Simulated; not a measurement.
The numbers below are computed, except where a source is named.
All-electron atom: Es55+ in [Kr] 4d8. Level of theory: Dirac Kohn-Sham, exchange-only PBE, spin-unpolarised, spherical densities, finite nucleus; open shells fill j = l - 1/2 first; Fermi nuclear charge, rms radius 5.85 fm (estimated from 0.836 A^(1/3) + 0.57 fm) (a radial shooting solver on a logarithmic mesh with Libxc functionals).

Normalised radial functions P(r) = r R(r) (large component), r in bohr:

| r | 3d3/2 | 4p3/2 | 4d3/2 |
|---|---|---|---|
| 0.001319 | 0.0008 | 0.0151 | 0.0005 |
| 0.001676 | 0.0013 | 0.0232 | 0.0009 |
| 0.002131 | 0.0022 | 0.0354 | 0.0015 |
| 0.002688 | 0.0037 | 0.0531 | 0.0024 |
| 0.003417 | 0.0063 | 0.0799 | 0.0041 |
| 0.004343 | 0.0109 | 0.1192 | 0.0071 |
| 0.005521 | 0.0189 | 0.1755 | 0.0124 |
| 0.007019 | 0.0328 | 0.2538 | 0.0216 |
| 0.008852 | 0.0562 | 0.3551 | 0.0369 |
| 0.01125 | 0.0974 | 0.4884 | 0.0639 |
| 0.01431 | 0.1673 | 0.6463 | 0.1094 |
| 0.01819 | 0.2828 | 0.8117 | 0.1841 |
| 0.02293 | 0.4590 | 0.9437 | 0.2970 |
| 0.02916 | 0.7336 | 0.9913 | 0.4695 |
| 0.03706 | 1.1221 | 0.8676 | 0.7054 |
| 0.04712 | 1.6216 | 0.5001 | 0.9885 |
| 0.0599 | 2.1800 | -0.1149 | 1.2576 |
| 0.07554 | 2.6622 | -0.8116 | 1.3883 |
| 0.09603 | 2.9288 | -1.3251 | 1.2230 |
| 0.1221 | 2.7987 | -1.2334 | 0.6146 |
| 0.1552 | 2.2442 | -0.3469 | -0.3982 |
| 0.1957 | 1.4740 | 0.9609 | -1.4519 |
| 0.2488 | 0.7319 | 2.0158 | -2.1128 |
| 0.3163 | 0.2592 | 2.1255 | -1.9984 |
| 0.4021 | 0.0600 | 1.4110 | -1.2926 |
| 0.5111 | 0.0081 | 0.5891 | -0.5521 |
| 0.6446 | 0.0006 | 0.1524 | -0.1515 |
| 0.8195 | 0.0000 | 0.0198 | -0.0217 |

3d3/2: eigenvalue -7400.8 eV, 0 radial nodes, <r> = 0.121 bohr, 90 % of the charge inside 0.188 bohr. 4p3/2: eigenvalue -3765.8 eV, 2 radial nodes at r = 0.0576, 0.166 bohr, <r> = 0.291 bohr, 90 % of the charge inside 0.416 bohr. 4d3/2: eigenvalue -3497.1 eV, 1 radial node at r = 0.142 bohr, <r> = 0.278 bohr, 90 % of the charge inside 0.407 bohr.

Run time: the run behind this needed 0.11 s (wall time) on one thread (processor not recorded).
